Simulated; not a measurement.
Reactions of C₉H₂₀, SMILES `CC(C)CC(C)C(C)C`.

Gas-phase electronic energies from the program, PBE0-D4/def2-TZVP geometries. CBS: MP2 limit from def2 TZ/QZ plus the TZ coupled-cluster correction, frozen cores. This one scheme is used for every species, atoms too. For atomizations the MP2-based limit and the directly extrapolated one differ by several kJ/mol either way, and by 10 to 25 for some Ge, Se and Sn compounds, so smaller differences from it don't rank the levels. DFT in def2-TZVPP. No spin–orbit coupling; open shells (•) take unrestricted orbitals. Spin–orbit coupling would lower the free atoms: a little for C. One conformer a species, not always the lowest.

| reaction | CCSD(T)/CBS(def2) (kJ/mol) |
| --- | --- |
| `CC(C)CC(C)C(C)C` + H₂O → `CC(C)CO` + `CCC(C)C` | ? |
| `CC(C)CC(C)C(C)C` + `[SiH3]OBS` → `CSBO[SiH3]` + `CCCC(C)C(C)C` | 6 |
| `CC(C)CC(C)C(C)C` → `CC(C)CCC(C)C` + `[CH2]` (triplet) | 427 |
| `CC(C)CC(C)C(C)C` → `CC(C)C(C)C(C)C` + `[CH2]` (triplet) | 440 |
| `CC(C)CC(C)C(C)C` → `CCCC(C)C(C)C` + `[CH2]` (triplet) | 434 |
| `CC(C)CC(C)C(C)C` + H₂ → `CC(C)C(C)C` + `CCC` | ? |
| `CC(C)CC(C)C(C)C` + `COC(C)(C)C` → `CC(C)COC(C)(C)C` + `CC(C)C(C)C` | ? |
| `CC(C)CC(C)C(C)C` → 9 C• + 20 H• | 11604 |
| `CC(C)CC(C)C(C)C` + `CB(O)F` → `COB(C)F` + `CCC(C)CC(C)C` | 55 |
| `CC(C)CC(C)C(C)C` + H₂O → `CC(C)C(C)O` + `CC(C)C` | 25 |

(1) Fill in the missing values. (Estimate.)

Largest T1 diagnostic: 0.013, for `[SiH3]OBS`.

## Answers

(1) Computed: `CC(C)CC(C)C(C)C` + H₂O → `CC(C)CO` + `CCC(C)C`: +40.3 kJ/mol; `CC(C)CC(C)C(C)C` + H₂ → `CC(C)C(C)C` + `CCC`: -61.8 kJ/mol; `CC(C)CC(C)C(C)C` + `COC(C)(C)C` → `CC(C)COC(C)(C)C` + `CC(C)C(C)C`: -23.5 kJ/mol.

Wall-clock times of runs on species here (2 to 29 atoms): PBE0-D4/def2-TZVPP single point (20 runs), 0.05 to 21 s each on 2 to 6 threads, plus one NVIDIA H100 GPU for 10 of the runs; PBE0-D4/def2-TZVP vibrational analysis (9 runs), 0.15 s to 2.8 min each on 2 to 4 threads. They ran on various AMD EPYC, Arm Neoverse and Intel Xeon processors (where recorded). Some hosts and some GPUs were shared, and the program was a development build.
